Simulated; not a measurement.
Correlation energies from several functionals, in hartree. Species: N [He] 2s2 2p3; C4+ [He]; Sb3+ [Kr] 4d10 5s2. Calculated with a radial shooting solver on a logarithmic mesh with Libxc functionals: non-relativistic Kohn-Sham, r2SCAN, spin-polarised, spherical densities, point nucleus; meta-GGA in the generalised Kohn-Sham scheme. Every spin shell is full or empty, so the densities are truly spherical. Functionals are evaluated on that one density, not self-consistently.

PW92: N -0.42656; C4+ -0.17292; Sb3+ -4.7278
VWN5: N -0.42898; C4+ -0.17385; Sb3+ -4.7485
PBE: N -0.17914; C4+ -0.047026; Sb3+ -2.6237
LYP: N -0.19215; C4+ -0.050139; Sb3+ -2.4950
P86: N -0.19621; C4+ -0.058419; Sb3+ -2.9745
OP (B88): N -0.19367; C4+ -0.071678; Sb3+ -2.4263
TPSS: N -0.18410; C4+ -0.047970; Sb3+ -2.6265
revTPSS: N -0.19236; C4+ -0.050242; Sb3+ -2.6560
SCAN: N -0.18019; C4+ -0.042877; Sb3+ -2.6166

Time and hardware: 3 timed runs behind this took 0.06 to 0.2 s of wall time each, on one thread (processor not recorded).
